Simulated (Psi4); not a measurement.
C4H11ClGaN (SMILES C[CH2][Ga]([Cl])[N](C)C), singlet, geometry from GFN2-xTB (such geometries of metal compounds can be far from the true shape), atoms displaced at random by about 0.03 Å a coordinate; TPSS/STO-3G, gradient (Psi4 1.11).

The Psi4 input:
```
memory 2 GB

molecule {
0 1
Ga    0.29902821   -0.21285867    0.00475693
Cl    2.00820793   -0.40516534    1.19831933
C     0.22377151   -1.53563358   -1.59539009
C    -1.02183740   -1.41565240   -2.57006746
H     0.19333595   -2.55530223   -1.15101191
H     1.10558191   -1.34002404   -2.14552305
H    -1.03478387   -0.42295009   -3.07362697
H    -1.92411723   -1.57476056   -2.11565574
H    -0.90184056   -2.15734425   -3.34222356
N    -0.92973510    1.16297945    0.45570325
C    -2.15605881    1.39688873   -0.25588039
C    -0.74097472    2.02340441    1.56017685
H    -2.98791805    1.30941031    0.33850735
H    -2.14419822    2.44881857   -0.66804478
H    -2.22301863    0.75508250   -1.10486564
H    -0.70104425    3.04839663    1.33237768
H    -1.59839194    1.93323898    2.30110165
H     0.11763451    1.74226399    2.13245982
symmetry c1
no_reorient
no_com
}

set {
  basis sto-3g
}

gradient('tpss')
print_variables()
```

**Question.** What does Psi4 print? Leave out banner, timings and long lists.

**Answer.** 
```
gradient() will perform analytic gradient computation.

   => Loading Basis Set <=

    Name: STO-3G
    Role: ORBITAL
    Keyword: BASIS

         ---------------------------------------------------------
                                   SCF
               by Justin Turney, Rob Parrish, Andy Simmonett
                          and Daniel G. A. Smith
                              RKS Reference
         ---------------------------------------------------------

  ==> Geometry <==

    Molecular point group: c1
    Full point group: C1

    Geometry (in Angstrom), charge = 0, multiplicity = 1:

       Center              X                  Y                   Z               Mass
    ------------   -----------------  -----------------  -----------------  -----------------
         GA           0.299028210000    -0.212858670000     0.004756930000    68.925573500000
         CL           2.008207930000    -0.405165340000     1.198319330000    34.968852682000
         C            0.223771510000    -1.535633580000    -1.595390090000    12.000000000000
         C           -1.021837400000    -1.415652400000    -2.570067460000    12.000000000000
         H            0.193335950000    -2.555302230000    -1.151011910000     1.007825032230
         H            1.105581910000    -1.340024040000    -2.145523050000     1.007825032230
         H           -1.034783870000    -0.422950090000    -3.073626970000     1.007825032230
         H           -1.924117230000    -1.574760560000    -2.115655740000     1.007825032230
         H           -0.901840560000    -2.157344250000    -3.342223560000     1.007825032230
         N           -0.929735100000     1.162979450000     0.455703250000    14.003074004430
         C           -2.156058810000     1.396888730000    -0.255880390000    12.000000000000
         C           -0.740974720000     2.023404410000     1.560176850000    12.000000000000
         H           -2.987918050000     1.309410310000     0.338507350000     1.007825032230
         H           -2.144198220000     2.448818570000    -0.668044780000     1.007825032230
         H           -2.223018630000     0.755082500000    -1.104865640000     1.007825032230
         H           -0.701044250000     3.048396630000     1.332377680000     1.007825032230
         H           -1.598391940000     1.933238980000     2.301101650000     1.007825032230
         H            0.117634510000     1.742263990000     2.132459820000     1.007825032230

  Running in c1 symmetry.

  Rotational constants: A =      0.05001  B =      0.04639  C =      0.02451 [cm^-1]
  Rotational constants: A =   1499.34055  B =   1390.64841  C =    734.90791 [MHz]
  Nuclear repulsion =  653.768915466692533

  Charge       = 0
  Multiplicity = 1
  Electrons    = 90
  Nalpha       = 45
  Nbeta        = 45

  ==> Algorithm <==

  SCF Algorithm Type is DF.
  DIIS enabled.
  MOM disabled.
  Fractional occupation disabled.
  Guess Type is SAD.
  Energy threshold   = 1.00e-08
  Density threshold  = 1.00e-08
  Integral threshold = 1.00e-12

  ==> Primary Basis <==

  Basis Set: STO-3G
    Blend: STO-3G
    Number of shells: 39
    Number of basis functions: 63
    Number of Cartesian functions: 64
    Spherical Harmonics?: true
    Max angular momentum: 2

  ==> DFT Potential <==

   => LibXC <=

    Version 7.1.2
    S. Lehtola, C. Steigemann, M. J. T. Oliveira, and M. A. L. Marques,  SoftwareX 7, 1–5 (2018) (10.1016/j.softx.2017.11.002)

   => Composite Functional: TPSS <=

    TPSS Meta-GGA XC Functional

    J. Tao, et al., Phys. Rev. Lett., 91, 146401, 2003

    Deriv               =              1
    GGA                 =           TRUE
    Meta                =           TRUE

    Exchange Hybrid     =          FALSE
    MP2 Hybrid          =          FALSE

   => Exchange Functionals <=

    1.0000   XC_MGGA_X_TPSS

   => Correlation Functionals <=

    1.0000   XC_MGGA_C_TPSS

   => LibXC Density Thresholds  <==

    XC_MGGA_C_TPSS:  1.00E-15
    XC_MGGA_X_TPSS:  1.00E-15

   => Molecular Quadrature <=

    Radial Scheme          =       TREUTLER
    Pruning Scheme         =           NONE
    Nuclear Scheme         =       TREUTLER

    Blocking Scheme        =         OCTREE
    BS radius alpha        =              1
    Pruning alpha          =              1
    Radial Points          =             75
    Spherical Points       =            302
    Total Points           =         378117
    Total Blocks           =           2790
    Max Points             =            256
    Max Functions          =             57
    Weights Tolerance      =       1.00E-15

   => Loading Basis Set <=

    Name: (STO-3G AUX)
    Role: JKFIT
    Keyword: DF_BASIS_SCF

  ==> Integral Setup <==

  SCF_SUBTYPE=INCORE selected. In-core MEM_DF algorithm will be used.
  Using in-core AOs.

  ==> MemDFJK: Density-Fitted J/K Matrices <==

    J tasked:                   Yes
    K tasked:                    No
    wK tasked:                   No
    Algorithm:                 Core
    Schwarz Cutoff:           1E-12
    Mask sparsity (%):       5.4926
    Fitting Condition:        1E-10

   => Auxiliary Basis Set <=

  Basis Set: (STO-3G AUX)
    Blend: DEF2-UNIVERSAL-JKFIT
    Number of shells: 289
    Number of basis functions: 969
    Number of Cartesian functions: 1195
    Spherical Harmonics?: true
    Max angular momentum: 5

  Minimum eigenvalue in the overlap matrix is 2.0646547511E-01.
  Reciprocal condition number of the overlap matrix is 8.2457731208E-02.
    Using symmetric orthogonalization.

  ==> Pre-Iterations <==

  SCF Guess: Superposition of Atomic Densities via on-the-fly atomic UHF (no occupation information).

   -------------------------
    Irrep   Nso     Nmo
   -------------------------
     A         63      63
   -------------------------
    Total      63      63
   -------------------------

  ==> Iterations <==

                           Total Energy        Delta E     RMS |[F,P]|

[...]
  @DF-RKS Final Energy: -2568.78463284245618
    Total Energy =                      -2568.7846328424561761
[...]
                                   SCF GRAD
                          Rob Parrish, Justin Turney,
                       Andy Simmonett, and Alex Sokolov
         ------------------------------------------------------------

  ==> Geometry <==

    Molecular point group: c1
    Full point group: C1

    Geometry (in Angstrom), charge = 0, multiplicity = 1:

       Center              X                  Y                   Z               Mass
    ------------   -----------------  -----------------  -----------------  -----------------
         GA           0.299028210000    -0.212858670000     0.004756930000    68.925573500000
         CL           2.008207930000    -0.405165340000     1.198319330000    34.968852682000
         C            0.223771510000    -1.535633580000    -1.595390090000    12.000000000000
         C           -1.021837400000    -1.415652400000    -2.570067460000    12.000000000000
         H            0.193335950000    -2.555302230000    -1.151011910000     1.007825032230
         H            1.105581910000    -1.340024040000    -2.145523050000     1.007825032230
         H           -1.034783870000    -0.422950090000    -3.073626970000     1.007825032230
         H           -1.924117230000    -1.574760560000    -2.115655740000     1.007825032230
         H           -0.901840560000    -2.157344250000    -3.342223560000     1.007825032230
         N           -0.929735100000     1.162979450000     0.455703250000    14.003074004430
         C           -2.156058810000     1.396888730000    -0.255880390000    12.000000000000
         C           -0.740974720000     2.023404410000     1.560176850000    12.000000000000
         H           -2.987918050000     1.309410310000     0.338507350000     1.007825032230
         H           -2.144198220000     2.448818570000    -0.668044780000     1.007825032230
         H           -2.223018630000     0.755082500000    -1.104865640000     1.007825032230
         H           -0.701044250000     3.048396630000     1.332377680000     1.007825032230
         H           -1.598391940000     1.933238980000     2.301101650000     1.007825032230
         H            0.117634510000     1.742263990000     2.132459820000     1.007825032230

  Nuclear repulsion =  653.768915466692533

  ==> Basis Set <==

  Basis Set: STO-3G
    Blend: STO-3G
    Number of shells: 39
    Number of basis functions: 63
    Number of Cartesian functions: 64
    Spherical Harmonics?: true
    Max angular momentum: 2

  ==> DFJKGrad: Density-Fitted SCF Gradients <==

    Gradient:                    1
    J tasked:                  Yes
    K tasked:                   No
    wK tasked:                  No
    Integrals threads:           1
    Schwarz Cutoff:          1E-12
    Fitting Condition:       1E-10

   => Auxiliary Basis Set <=

  Basis Set: (STO-3G AUX)
    Blend: DEF2-UNIVERSAL-JKFIT
    Number of shells: 289
    Number of basis functions: 969
    Number of Cartesian functions: 1195
    Spherical Harmonics?: true
    Max angular momentum: 5

  ==> DFT Potential <==

   => LibXC <=

    Version 7.1.2
    S. Lehtola, C. Steigemann, M. J. T. Oliveira, and M. A. L. Marques,  SoftwareX 7, 1–5 (2018) (10.1016/j.softx.2017.11.002)

   => Composite Functional: TPSS <=

    TPSS Meta-GGA XC Functional

    J. Tao, et al., Phys. Rev. Lett., 91, 146401, 2003

    Deriv               =              1
    GGA                 =           TRUE
    Meta                =           TRUE

    Exchange Hybrid     =          FALSE
    MP2 Hybrid          =          FALSE

   => Exchange Functionals <=

    1.0000   XC_MGGA_X_TPSS

   => Correlation Functionals <=

    1.0000   XC_MGGA_C_TPSS

   => LibXC Density Thresholds  <==

    XC_MGGA_C_TPSS:  1.00E-15
    XC_MGGA_X_TPSS:  1.00E-15

   => Molecular Quadrature <=

    Radial Scheme          =       TREUTLER
    Pruning Scheme         =           NONE
    Nuclear Scheme         =       TREUTLER

    Blocking Scheme        =         OCTREE
    BS radius alpha        =              1
    Pruning alpha          =              1
    Radial Points          =             75
    Spherical Points       =            302
    Total Points           =         378117
    Total Blocks           =           2790
    Max Points             =            256
    Max Functions          =             57
    Weights Tolerance      =       1.00E-15

  -Total Gradient:
     Atom            X                  Y                   Z
    ------   -----------------  -----------------  -----------------
       1        0.068034152603    -0.045855388682     0.007292660597
       2        0.010128626830    -0.002899429810     0.005293369248
       3        0.050828521837    -0.026691121420    -0.058983099409
       4       -0.077741190217    -0.032840134354     0.022061062063
       5       -0.009837277334    -0.003355892937     0.006518358261
       6       -0.035329667861     0.004038118082     0.022021970970
       7        0.000920345707     0.005283070917    -0.004275166104
       8        0.066351280002     0.010987733744    -0.039045453325
       9       -0.001119975004     0.016382602321     0.018249331308
      10       -0.107422664136     0.128067302204     0.050104540258
      11       -0.030390372067    -0.053581037774     0.058469643856
      12        0.035688742379     0.006595013304    -0.077064294500
      13        0.064836854896     0.009378710577    -0.047399761230
      14        0.004028339074     0.007798366078    -0.004677163660
      15        0.004553014749     0.023581701652     0.023094626711
      16       -0.006207209275    -0.052213108282     0.018954877344
      17       -0.006363120924    -0.000384897313     0.010260325271
      18       -0.030312608098     0.005762709123    -0.010750804415

  Variable Map:
  ----------------------------------------------------------------------------
[...]
  Array Variable Map:
  ----------------------------------------------------------------------------
[...]
[...]
```
